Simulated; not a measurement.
A set of 12 reactions (ligand exchange), with CCSD(T)/CBS values in kJ/mol:

| reaction | ΔE |
| --- | --- |
| `[NH2][GaH][CH2][SiH3]` + `C=C[Si](N)(O)F` → `C=C[Si](N)(F)O[SiH3]` + `[CH3][GaH][NH2]` | -94.0 |
| `[CH3][V](=[O])([OH])[Cl]` + H–F → `[CH3][V](=[O])([F])[Cl]` + H₂O | -30.5 |
| `CC(C)O[Si]N` + HCl → `CC(C)O[Si]Cl` + NH₃ | -41.2 |
| `N[Si](F)(F)S` + HI → `N[Si](F)(S)I` + H–F | 64.9 |
| `N[SiH2][GeH2][Cl]` + HBr → `[Cl][GeH2][Br]` + `N[SiH3]` | -60.4 |
| `C/C=[N]\[InH2]` + `N[SiH2]N` → `N[SiH2][NH][InH2]` + `CC=N` | -53.5 |
| `C/C=[N]\[InH2]` + NH₃ → `[NH2][InH2]` + `CC=N` | -12.4 |
| `[OH][Ta]([F])([F])=[S]` + NH₃ → `[NH2][Ta]([OH])([F])=[S]` + H–F | 65.7 |
| `C[Si](F)([SiH3])Cl` + HI → `C[Si](F)(Cl)I` + SiH₄ | -94.9 |
| `N[SiH2][GeH2][Cl]` + CH₃SH → `C[S][GeH2][Cl]` + `N[SiH3]` | -35.8 |
| `CB/N=C(/F)[SiH3]` + `O[SiH2]F` → `CBO[SiH2]F` + `N=C(F)[SiH3]` | -27.4 |
| `C[Si](F)([SiH3])Cl` + HCl → `C[Si]([SiH3])(Cl)Cl` + H–F | 35.0 |

Calculated with an electronic-structure code (gas phase, PBE0-D4/def2-TZVP geometries, no zero-point term in ΔE). CCSD(T)/CBS is the MP2 limit (def2-TZVPP, def2-QZVPP) plus CCSD(T) − MP2 in def2-TZVPP, frozen cores. This one scheme is used for every species. Double bonds are as drawn, so ΔE can hold a change between cis and trans. Functionals use def2-TZVPP. B3LYP here is the variant with VWN-RPA as its local correlation; programs differ in this. Elements past krypton have def2 core potentials. For Br, Ga, Ge, I, In, Ta, V outer-core shells are correlated without core-valence functions, which leaves a few kJ/mol of doubt a bond. Scalar relativity is left out up to krypton. Each species was taken in one conformer, which may not be the lowest. Close contacts that the SMILES don't draw, and that count in the energies: In···N 2.39 Å in `N[SiH2][NH][InH2]`.

Q: Give the mean, mean absolute and largest difference (level minus CCSD(T)/CBS, kJ/mol) for: PBE-D4, r2SCAN-D4, B3LYP-D4, ωB97M-V, B2PLYP, B3LYP, HF/def2-TZVPP, MP2/def2-TZVPP, SCS-MP2/def2-TZVPP, CCSD(T)/def2-TZVPP, HF/def2-QZVPP, SCS-MP2/def2-QZVPP, MP2/CBS(def2), CCSD/CBS(def2). (Best estimate.)

A: Computed: 
```
             level  mean  mean absolute  largest
            PBE-D4   6.0           10.2     18.2
         r2SCAN-D4   4.3            6.0     17.0
          B3LYP-D4   4.0            6.8     17.8
           ωB97M-V   1.2            4.0     11.9
            B2PLYP   3.3            6.4     15.5
             B3LYP   6.0           10.1     23.8
     HF/def2-TZVPP  -1.1           15.2     33.1
    MP2/def2-TZVPP  -1.5            4.1     -8.8
SCS-MP2/def2-TZVPP  -0.5            4.6    -10.7
CCSD(T)/def2-TZVPP   2.1            3.0     11.2
     HF/def2-QZVPP  -1.0           16.3     34.7
SCS-MP2/def2-QZVPP  -1.6            3.9    -10.0
     MP2/CBS(def2)  -3.6            6.2    -15.6
    CCSD/CBS(def2)  -0.1            2.2      5.1
```

The largest T1 diagnostic in the set is 0.031, for `[CH3][V](=[O])([OH])[Cl]` (customary mark 0.02).

CCSD(T)/CBS is a level of theory with its own doubt, and the functionals carry their triple-zeta basis error, so these figures describe this set and don't rank the functionals.

Wall-clock times of runs on species here (2 to 15 atoms): PBE-D4/def2-TZVPP single point (36 runs), 0.2 to 6 s each on 2 to 4 threads, plus one NVIDIA H100 GPU for one of the runs; r2SCAN-D4/def2-TZVPP single point (36 runs), 0.45 to 11 s each on 2 to 4 threads, plus one NVIDIA H100 GPU for one of the runs; B97M-V/def2-TZVPP single point (34 runs), 0.45 to 18 s each on 2 to 4 threads; wB97M-V/def2-TZVPP single point (36 runs), 0.55 to 25 s each on 2 to 4 threads, plus one NVIDIA H100 GPU for one of the runs; PBE0-D4/def2-TZVP relaxation (36 runs), 0.65 s to 2.5 min each on 2 to 4 threads, plus one NVIDIA H100 GPU for one of the runs; PBE0-D4/def2-TZVP vibrational analysis (34 runs), 0.8 s to 6.3 min each on 2 to 4 threads. They ran on various AMD EPYC, Arm Neoverse and Intel Xeon processors (where recorded). Some hosts and some GPUs were shared, so the times are rough. The program was a development build.
